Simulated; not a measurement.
```xyz
28

C     0.3972   -2.6556    0.0490
C     1.1872   -1.3614   -0.0834
N     0.7268   -0.2953    0.7869
C     1.1542   -0.4687    2.1597
C     0.6999    0.6639    3.0604
Zr   -0.4314    1.2723    0.1827
O    -2.1210    1.3945    1.1100
Cl    0.8714    3.2954    0.2900
N    -0.8588    0.9132   -1.7503
C    -2.1290    0.6712   -2.3847
C     0.2404    0.9960   -2.6826
H     0.7951   -3.4202   -0.6234
H     0.4386   -3.0544    1.0647
H    -0.6519   -2.4873   -0.2064
H     2.2515   -1.5583    0.1167
H     1.1310   -1.0266   -1.1231
H     2.2531   -0.5329    2.1916
H     0.7801   -1.4179    2.5696
H     1.0619    0.5126    4.0787
H     1.0877    1.6292    2.7184
H    -0.3920    0.7207    3.1125
H    -2.7104    1.3287    1.8561
H    -2.3697    1.4564   -3.1151
H    -2.9279    0.6453   -1.6411
H    -2.1319   -0.2883   -2.9211
H     0.0843    1.7938   -3.4213
H     0.3824    0.0521   -3.2288
H     1.1812    1.2216   -2.1656
```

The species carries charge 0 and has multiplicity 1. Zr: def2 effective core potential.

List the ωB97M-V/def2-TZVPP orbital energies in eV. (Best estimate.)

Computed: Occupied: -2770.64, -525.85, -394.25, -393.93, -282.19, -282.15, -282.08, -282.03, -281.37, -281.08, -261.05, -198.46, -198.43, -198.43, -61.36, -38.02, -37.73, -37.59, -29.50, -27.62, -27.49, -24.25, -24.01, -22.67, -22.60, -20.21, -19.66, -18.73, -16.41, -15.94, -15.78, -15.58, -15.45, -15.26, -15.13, -14.10, -13.52, -13.46, -13.33, -12.90, -12.78, -12.41, -12.23, -11.98, -11.90, -11.61, -11.41, -10.99, -10.80, -10.70, -8.87, -8.55. Lowest empty: 1.00, 1.47, 1.62, 1.73, 1.88, 2.05, 2.46, 2.69.

Wall-clock times of runs on this molecule (28 atoms): wB97M-V/def2-TZVPP single point, 10 s; B97M-V/def2-TZVPP single point, 13 s. They ran on one NVIDIA H100 GPU, with 11 threads (processor not recorded). The program was a development build.
